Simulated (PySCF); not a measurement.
Bonds: Ru1-C2, Ru1-C3, Ru1-C4, Ru1-C5, Ru1-C6, Ru1-C12, Ru1-C14, Ru1-As16, C2-C3, C2-C6, C3-C4, C4-C5, C5-C6, C12-O13, C14-O15. C2 carries H7; C3 carries H8; C4 carries H9; C5 carries H10; C6 carries H11; As16 carries H17, H18, H19.

Total charge +1.

Geometry: PBE0-D3(BJ)/def2-SVP; GIAO shifts from PySCF 2.14.0 with density-fitted response routines, gas phase, scalar relativity only through the core potential, averaged over equivalent atoms.

At PBE0/pcSseg-1 (def2-TZVP on Ru) (274 basis functions, 5.4 min wall time on 1 thread of an Intel Xeon, shared host):
```json
{"atoms": "C12/C14", "δ (ppm)": "216.6"}
{"atoms": "C2/C3/C4/C5/C6", "δ (ppm)": "92.6"}
{"atoms": "H7/H8/H9/H10/H11", "δ (ppm)": "5.47"}
{"atoms": "H17/H18/H19", "δ (ppm)": "4.71"}
{"atoms": "O13/O15", "δ (ppm)": "434.8"}
{"atoms": "As16", "δ (ppm)": "333.1"}
```

Referencing at the same level of theory: 13C (σ = 184.41 ppm) and 1H (σ = 31.27 ppm) against TMS; 17O (σ = 334.56 ppm) vs H2O; 75As (σ = 1910.42 ppm) against AsH3.

Problem. What do these become at wB97X-D/pcSseg-1 (def2-TZVP on Ru)?

Solution. 
```tsv
atoms	δ at wB97X-D/pcSseg-1 (def2-TZVP on Ru)	change
C12/C14	219.3	+2.7
C2/C3/C4/C5/C6	92.3	-0.3
H7/H8/H9/H10/H11	5.42	-0.05
H17/H18/H19	4.57	-0.14
O13/O15	437.1	+2.3
As16	324.6	-8.5
```

References, each an isolated molecule treated in the same way: 13C (σ = 184.54 ppm) and 1H (σ = 31.38 ppm) against TMS; 17O (σ = 333.19 ppm) against H2O; 75As (σ = 1895.54 ppm) against AsH3.

The largest change is at As16 (arsenic bonded to Ru, 3 H). Cost: 274 basis functions, 5.4 min wall time on 1 thread of an Intel Xeon, shared host.

Ru is described by an effective core potential, so it has no shielding of its own here; spin–orbit effects on the atoms bonded to it, which can be large, are absent, and the values of these neighbours are rough. Relativistic effects, spin–orbit coupling among them, are left out; they matter for As and for the light atoms bonded to it. The averaged C atoms aren't alike in the static structure (σ from 81 to 101 ppm); the average presumes fast exchange among these sites. Unscaled 17O shifts of doubly bonded oxygen tend to come out too high, by tens of ppm or more. Experimental scales use liquid or dissolved standards, which lie at an offset from isolated H2O (liquid H2O: subtract about 36 ppm).
